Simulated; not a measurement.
# Nudged elastic band run: BClFH$_{3}$O

The input (input.yaml):

```yaml
crystal:
  periodic: [false, false, false]
  atoms:
    - { symbol: B, position_ang: [0.036648, 0.020063, 0.089666] }
    - { symbol: H, position_ang: [0.004348, 0.589456, 1.165002] }
    - { symbol: F, position_ang: [1.164833, 0.095143, -0.64967] }
    - { symbol: Cl, position_ang: [-1.542685, 0.10018, -0.896647] }
    - { symbol: O, position_ang: [-0.004252, -1.682503, 0.588897] }
    - { symbol: H, position_ang: [-0.726978, -2.041875, 0.020871] }
    - { symbol: H, position_ang: [-0.357213, -1.702363, 1.50438] }
basis:
  gaussian: { orbitals: def2-SVP }
hamiltonian:
  xc: blyp
neb:
  order_check: false
  images: 2
  f_tol: 0.03
  max_iterations: 60
  climbing: true
  final_atoms:
    - { symbol: B, position_ang: [-0.08202402, -0.29384743, -1.05668647] }
    - { symbol: H, position_ang: [0.07099512, -1.0290706, 3.45776235] }
    - { symbol: F, position_ang: [1.04706895, 0.36401645, -1.30442692] }
    - { symbol: Cl, position_ang: [-1.42936862, -0.16613343, -2.22864634] }
    - { symbol: O, position_ang: [-0.16757947, -1.03553876, 0.07624158] }
    - { symbol: H, position_ang: [-1.02598804, -1.48672341, 0.18051186] }
    - { symbol: H, position_ang: [0.16159709, -0.97460182, 2.69774294] }
  initial_path:
    images:
      - { positions_ang: [[0.036648, 0.020063, 0.089666], [0.004348, 0.589456, 1.165002], [1.164833, 0.095143, -0.64967], [-1.542685, 0.10018, -0.896647], [-0.004252, -1.682503, 0.588897], [-0.726978, -2.041875, 0.020871], [-0.357213, -1.702363, 1.50438]] }
      - { positions_ang: [[0.01784777, 0.00653469, 0.0340459], [-0.0041441, 0.19020838, 1.41907827], [1.16071375, 0.02764903, -0.64407229], [-1.57558127, 0.04615008, -0.92636312], [-0.15482642, -1.63375395, 0.55181229], [-0.66236402, -2.11673008, -0.13791678], [-0.20694471, -1.14195714, 1.52591473]] }
      - { positions_ang: [[-0.02170957, -0.09810212, -0.34807159], [0.01807161, -0.34930049, 2.18333172], [1.12145906, 0.11727351, -0.8623246], [-1.53780915, -0.04262106, -1.3703629], [-0.20926891, -1.41809921, 0.38092715], [-0.76203403, -1.93167955, -0.08470316], [-0.03400802, -0.89937008, 1.92370238]] }
      - { positions_ang: [[-0.08202402, -0.29384743, -1.05668647], [0.07099512, -1.0290706, 3.45776235], [1.04706895, 0.36401645, -1.30442692], [-1.42936862, -0.16613343, -2.22864634], [-0.16757947, -1.03553876, 0.07624158], [-1.02598804, -1.48672341, 0.18051186], [0.16159709, -0.97460182, 2.69774294]] }
```

Run as:

```bash
$ dft run input.yaml --threads 1 --pin off --max-ram 2048MiB --backend cpu --events-out ev --progress --plain --runs-dir out
```

Output, in part (warnings, iteration lines, the closing report on the highest movable image, with atoms numbered from 0):

```
NEB end point (image 0): max|allowed force component| = 1.290e-2 eV/Å (the criterion of neb.relax_end_points is 1.000e-2)
NEB end point (image 3): max|allowed force component| = 2.358e-2 eV/Å (the criterion of neb.relax_end_points is 1.000e-2)
NEB iter   1: max|band force component| = 8.444e0 eV/Å  barrier→ = 2.3913 eV  barrier← = 3.3484 eV  Δτ_max = 0.2000 Å  (102 SCF iters)
NEB iter   2: max|band force component| = 4.499e0 eV/Å  barrier→ = 1.6424 eV  barrier← = 2.5995 eV  Δτ_max = 0.1987 Å  (66 SCF iters)
NEB iter   3: max|band force component| = 2.482e0 eV/Å  barrier→ = 1.9579 eV  barrier← = 2.9149 eV  Δτ_max = 0.1978 Å  (66 SCF iters)
NEB iter   4: max|band force component| = 3.825e0 eV/Å  barrier→ = 1.9228 eV  barrier← = 2.8799 eV  Δτ_max = 0.0991 Å  (66 SCF iters)
NEB iter   5: max|band force component| = 3.516e0 eV/Å  barrier→ = 1.3197 eV  barrier← = 2.2768 eV  Δτ_max = 0.0999 Å  (67 SCF iters)
NEB iter   6: max|band force component| = 2.423e0 eV/Å  barrier→ = 0.4632 eV  barrier← = 1.4203 eV  Δτ_max = 0.1008 Å  (61 SCF iters)
NEB iter   7: max|band force component| = 1.533e0 eV/Å  barrier→ = 0.0067 eV  barrier← = 0.9638 eV  Δτ_max = 0.1520 Å  (56 SCF iters)
NEB iter   8: max|band force component| = 1.306e0 eV/Å  barrier→ = 0.0000 eV  barrier← = 0.9571 eV  Δτ_max = 0.2000 Å  (55 SCF iters)
NEB iter   9: max|band force component| = 1.183e0 eV/Å  barrier→ = 0.0000 eV  barrier← = 0.9571 eV  Δτ_max = 0.1560 Å  (61 SCF iters)
NEB iter  10: max|band force component| = 1.518e0 eV/Å  barrier→ = 0.0000 eV  barrier← = 0.9571 eV  Δτ_max = 0.0780 Å  (61 SCF iters)
NEB iter  11: max|band force component| = 1.091e0 eV/Å  barrier→ = -0.5955 eV  barrier← = 0.3616 eV  CI = image 1  Δτ_max = 0.1623 Å  (60 SCF iters)
NEB iter  12: max|band force component| = 1.806e0 eV/Å  barrier→ = -0.5742 eV  barrier← = 0.3829 eV  CI = image 1  Δτ_max = 0.0785 Å  (60 SCF iters)
NEB iter  13: max|band force component| = 9.850e-1 eV/Å  barrier→ = -0.5308 eV  barrier← = 0.4263 eV  CI = image 1  Δτ_max = 0.1552 Å  (55 SCF iters)
NEB iter  14: max|band force component| = 9.262e-1 eV/Å  barrier→ = -0.5139 eV  barrier← = 0.4432 eV  CI = image 1  Δτ_max = 0.1941 Å  (56 SCF iters)
NEB iter  15: max|band force component| = 1.262e0 eV/Å  barrier→ = -0.5411 eV  barrier← = 0.4160 eV  CI = image 1  Δτ_max = 0.1968 Å  (51 SCF iters)
NEB iter  16: max|band force component| = 1.135e0 eV/Å  barrier→ = -0.5405 eV  barrier← = 0.4166 eV  CI = image 1  Δτ_max = 0.1954 Å  (52 SCF iters)
NEB iter  17: max|band force component| = 1.629e0 eV/Å  barrier→ = -0.5395 eV  barrier← = 0.4176 eV  CI = image 1  Δτ_max = 0.1979 Å  (52 SCF iters)
NEB iter  18: max|band force component| = 2.032e0 eV/Å  barrier→ = -0.4921 eV  barrier← = 0.4650 eV  CI = image 1  Δτ_max = 0.2000 Å  (57 SCF iters)
NEB iter  19: max|band force component| = 2.853e0 eV/Å  barrier→ = -0.2337 eV  barrier← = 0.7234 eV  CI = image 1  Δτ_max = 0.1840 Å  (55 SCF iters)
NEB iter  20: max|band force component| = 4.480e0 eV/Å  barrier→ = 0.6215 eV  barrier← = 1.5786 eV  CI = image 1  Δτ_max = 0.2000 Å  (59 SCF iters)
NEB iter  21: max|band force component| = 4.235e0 eV/Å  barrier→ = 0.9168 eV  barrier← = 1.8739 eV  CI = image 1  Δτ_max = 0.2000 Å  (60 SCF iters)
NEB iter  22: max|band force component| = 4.067e0 eV/Å  barrier→ = 1.0105 eV  barrier← = 1.9676 eV  CI = image 1  Δτ_max = 0.1998 Å  (56 SCF iters)
NEB iter  23: max|band force component| = 3.924e0 eV/Å  barrier→ = 1.1304 eV  barrier← = 2.0875 eV  CI = image 1  Δτ_max = 0.2000 Å  (59 SCF iters)
NEB iter  24: max|band force component| = 2.995e0 eV/Å  barrier→ = 1.7528 eV  barrier← = 2.7099 eV  CI = image 1  Δτ_max = 0.1993 Å  (63 SCF iters)
NEB iter  25: max|band force component| = 1.963e0 eV/Å  barrier→ = 1.6915 eV  barrier← = 2.6486 eV  CI = image 1  Δτ_max = 0.2000 Å  (65 SCF iters)
NEB iter  26: max|band force component| = 2.084e0 eV/Å  barrier→ = 1.2507 eV  barrier← = 2.2078 eV  CI = image 1  Δτ_max = 0.1993 Å  (63 SCF iters)
NEB iter  27: max|band force component| = 1.632e0 eV/Å  barrier→ = 1.0429 eV  barrier← = 2.0000 eV  CI = image 1  Δτ_max = 0.1327 Å  (55 SCF iters)
NEB iter  28: max|band force component| = 1.829e0 eV/Å  barrier→ = 1.1364 eV  barrier← = 2.0935 eV  CI = image 1  Δτ_max = 0.0650 Å  (62 SCF iters)
NEB iter  29: max|band force component| = 7.061e-1 eV/Å  barrier→ = 1.0554 eV  barrier← = 2.0125 eV  CI = image 1  Δτ_max = 0.0646 Å  (52 SCF iters)
NEB iter  30: max|band force component| = 2.789e-1 eV/Å  barrier→ = 1.0064 eV  barrier← = 1.9635 eV  CI = image 1  Δτ_max = 0.0296 Å  (56 SCF iters)
NEB iter  31: max|band force component| = 2.203e-1 eV/Å  barrier→ = 1.0072 eV  barrier← = 1.9643 eV  CI = image 1  Δτ_max = 0.0135 Å  (57 SCF iters)
NEB iter  32: max|band force component| = 1.367e-1 eV/Å  barrier→ = 1.0043 eV  barrier← = 1.9614 eV  CI = image 1  Δτ_max = 0.1283 Å  (50 SCF iters)
NEB iter  33: max|band force component| = 2.588e0 eV/Å  barrier→ = 1.0030 eV  barrier← = 1.9601 eV  CI = image 1  Δτ_max = 0.0473 Å  (64 SCF iters)
NEB iter  34: max|band force component| = 1.417e0 eV/Å  barrier→ = 1.0027 eV  barrier← = 1.9598 eV  CI = image 1  Δτ_max = 0.1292 Å  (59 SCF iters)
NEB iter  35: max|band force component| = 2.721e-1 eV/Å  barrier→ = 1.0026 eV  barrier← = 1.9597 eV  CI = image 1  Δτ_max = 0.0172 Å  (58 SCF iters)
NEB iter  36: max|band force component| = 5.012e-2 eV/Å  barrier→ = 1.0025 eV  barrier← = 1.9596 eV  CI = image 1  Δτ_max = 0.0129 Å  (51 SCF iters)
NEB iter  37: max|band force component| = 2.391e-2 eV/Å  barrier→ = 1.0025 eV  barrier← = 1.9596 eV  CI = image 1  Δτ_max = 0.0000 Å  (104 SCF iters)
Total energy: -18004.02128400 eV, -661.6355786231 hartree
Atom 0 at    -0.013230    -0.275597    -0.020989 Å, force     0.000755     0.008692    -0.003578 eV/Å
Atom 1 at    -0.124215     0.195920     1.283958 Å, force    -0.000630     0.001488     0.000510 eV/Å
Atom 2 at     1.161007     0.134203    -0.535617 Å, force    -0.001929     0.000530    -0.000639 eV/Å
Atom 3 at    -1.543589     0.148559    -0.913316 Å, force     0.002123    -0.000600     0.001263 eV/Å
Atom 4 at     0.035857    -1.764884     0.445684 Å, force     0.001696    -0.009030     0.004452 eV/Å
Atom 5 at    -0.819838    -2.196665     0.235214 Å, force    -0.002030    -0.000184    -0.001252 eV/Å
Atom 6 at    -0.121290    -0.863433     1.327565 Å, force     0.000016    -0.000896    -0.000756 eV/Å
Dipole moment:    -0.273714    -0.350751     0.366527 e Å
```

The forces met the threshold. Neighbouring images differ by up to 1.9 eV, so the band resolves the path poorly. Another band between the same ends (7 images) ends at a top of the same energy, where a vibrational analysis finds 1 clearly imaginary mode. So few images can step over the top or miss a turn of the path. The orbitals stay closed-shell, which can raise the energy where a bond breaks towards radicals; this wasn't checked here.

Final band (atoms are numbered from 1 in the order of the input):

```
image  path coordinate (Å)  energy (kcal/mol)  B1–H2 (Å)  O5–H7 (Å)  H2–H7 (Å)
    0                 0.00                0.0       1.22       0.98       2.34
    1                 1.09               23.1       1.39       1.27       1.06
    2                 3.15              -21.6       3.52       2.59       0.77
    3                 5.21              -22.1       4.58       2.64       0.77
```

The run took 2.3 min on 1 thread of Arm Neoverse V1, with other jobs on the host, peak memory 0.15 GiB.
